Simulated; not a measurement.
Correlation energies from several functionals, in hartree. Species: Al3+ [Ne]; C3+ [He] 2s1. Calculated with a radial shooting solver on a logarithmic mesh with Libxc functionals: non-relativistic Kohn-Sham, exchange-only B88, spin-polarised, spherical densities, point nucleus. Every spin shell is full or empty, so the densities are truly spherical. Functionals are evaluated on that one density, not self-consistently.

functional      Al3+        C3+
PW92        -0.84868   -0.20311
VWN5        -0.85306   -0.20410
PZ          -0.84581   -0.20229
Wigner      -0.53208   -0.11265
Chachiyo    -0.83359   -0.19951
PBEsol      -0.45059  -0.072659
P86         -0.43113  -0.061332
PW91        -0.42319  -0.067556
AM05        -0.76572   -0.17774
OP (B88)    -0.42404  -0.075874
TPSS        -0.38564  -0.054500
SCAN        -0.37210  -0.054658
r2SCAN      -0.37539  -0.054750

Timing: of two timed runs behind this, the shorter took 0.12 s of wall time and the longer 0.15 s, on one thread (processor not recorded).
